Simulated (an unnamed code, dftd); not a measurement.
System: SiHCl2F, charge 0, singlet. SiHCl2F (dichloro(fluoro)silane, SMILES F[SiH](Cl)Cl).
B3LYP-D3(BJ)/def2-TZVP minimum from the unnamed code:
```xyz
5

Si     0.0077     0.4534     0.3321
F     -0.1024     1.6736    -0.6764
Cl    -1.6436    -0.7137     0.1070
Cl     1.6865    -0.6027    -0.1223
H      0.0846     0.9679     1.6982
```

Property: enthalpy of formation at 298 K (by atomisation, with harmonic B3LYP-D3(BJ) thermal terms and the atoms' measured values of the G2/97 table; no spin-orbit terms), in kcal/mol. Radicals and triplets start from unrestricted determinants; spin-orbit coupling is neglected. Cores are frozen in correlated methods. Rows without X2C or -DK are non-relativistic. CBS(X,Y): correlation extrapolated as X^-3, Hartree-Fock from the larger set (Q,5: extrapolated as (X+1)exp(-9√X)). A bracket is a step between two methods taken in the basis named. Functionals run without relativity, which enters their misses. Double hybrids freeze cores in their MP2 part. 'core' is core correlation in cc-pwCVTZ (1s frozen past Ne), 'X2C' scalar relativity in cc-pVTZ-DK, both at CCSD(T). Where a partner has so few electrons that a lower coupled-cluster level is exact, that level stands in.

```csv
level,program,enthalpy of formation at 298 K (kcal/mol),difference against the last row
"HF/CBS(cc-pV(Q+d)Z,cc-pV(5+d)Z)",unnamed code,-73.5,104.3
PBE-D4/def2-TZVPD,unnamed code + dftd4,-175.8,2.0
B3LYP-D4/def2-TZVPD,unnamed code + dftd4,-165.9,11.9
PBE0-D3(BJ)/def2-TZVPD,unnamed code + dftd3,-169.3,8.5
r2SCANh/def2-TZVPD,unnamed code,-172.1,5.7
B2PLYP/def2-TZVPD,unnamed code,-165.3,12.5
B2GP-PLYP-D3(BJ)/def2-TZVPD,unnamed code + dftd3,-169.8,8.0
MP2/cc-pV(T+d)Z,unnamed code,-177.3,0.5
CCSD/cc-pV(T+d)Z,unnamed code,-152.4,25.4
CCSD/cc-pV(Q+d)Z,unnamed code,-163.4,14.4
"CCSD(T)/CBS(cc-pV(T+d)Z,cc-pV(Q+d)Z)",unnamed code,-178.4,-0.6
CCSDT(Q)/cc-pV(D+d)Z,unnamed code,-127.6,50.2
"CCSD(T)/CBS(cc-pV(Q+d)Z,cc-pV(5+d)Z) + [CCSDT(Q) - CCSD(T)]/cc-pV(D+d)Z + core + X2C",unnamed code,-177.8,0.0
```
